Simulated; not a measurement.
Reactions of H6NSbSi (`N[SiH2][SbH2]`).

Gas-phase electronic energies from the program, PBE0-D4/def2-TZVP geometries. CBS: MP2 limit from def2 TZ/QZ plus the TZ coupled-cluster correction, frozen cores. This one scheme is used for every species. Functionals use def2-TZVPP. No spin–orbit coupling; open shells (•) take unrestricted orbitals. Elements past krypton have def2 core potentials. For Sb outer-core shells are correlated without core-valence functions, which leaves a few kJ/mol of doubt a bond. One conformer a species, not always the lowest.

| reaction | CCSD(T)/CBS(def2) (kJ/mol) |
| --- | --- |
| `N[SiH2][SbH2]` + HCl → `Cl[SiH2][SbH2]` + NH₃ | -53 |
| `N[SiH2][SbH2]` + ethane → `CC[SiH2][SbH2]` + NH₃ | 45 |
| `N[SiH2][SbH2]` → `[SiH3][NH][SbH2]` | 41 |
| `N[SiH2][SbH2]` + `CCl` → `ClC[SiH2][SbH2]` + NH₃ | 45 |
| `N[SiH2][SbH2]` + `N[SiH](N)Cl` → `N[SiH2]N[SiH](N)Cl` + stibine | -44 |
| `N[SiH2][SbH2]` + `N[SiH2]S` → `N[SiH2]S[SiH2]N` + stibine | -50 |
| `N[SiH2][SbH2]` + `N[Si](O)(F)F` → `N[SiH2]O[Si](N)(F)F` + stibine | ? |
| `N[SiH2][SbH2]` → `[SbH2]`• + `N[SiH2]`• | 258 |
| `N[SiH2][SbH2]` + HCl → `[Cl][SbH2]` + `N[SiH3]` | ? |
| `N[SiH2][SbH2]` + NH₃ → `[NH2][SbH2]` + `N[SiH3]` | ? |

(1) Fill in the missing values. (An estimate is asked.)

Largest T1 diagnostic: 0.015, for `N[SiH2]`•.

Results:

(1) The calculation gave: `N[SiH2][SbH2]` + `N[Si](O)(F)F` → `N[SiH2]O[Si](N)(F)F` + stibine: -97.5 kJ/mol; `N[SiH2][SbH2]` + HCl → `[Cl][SbH2]` + `N[SiH3]`: -26.3 kJ/mol; `N[SiH2][SbH2]` + NH₃ → `[NH2][SbH2]` + `N[SiH3]`: +58.8 kJ/mol.

Wall times of runs on species here (2 to 14 atoms): PBE0-D4/def2-TZVPP single point (21 runs), 0.2 to 6 s each on 2 to 4 threads, plus one NVIDIA H100 GPU for 3 of the runs; PBE0-D4/def2-TZVP vibrational analysis (16 runs), 1.5 s to 2.7 min each on 2 to 4 threads. They ran on various AMD EPYC, Arm Neoverse and Intel Xeon processors (where recorded). Some hosts and some GPUs were shared, and the program was a development build.
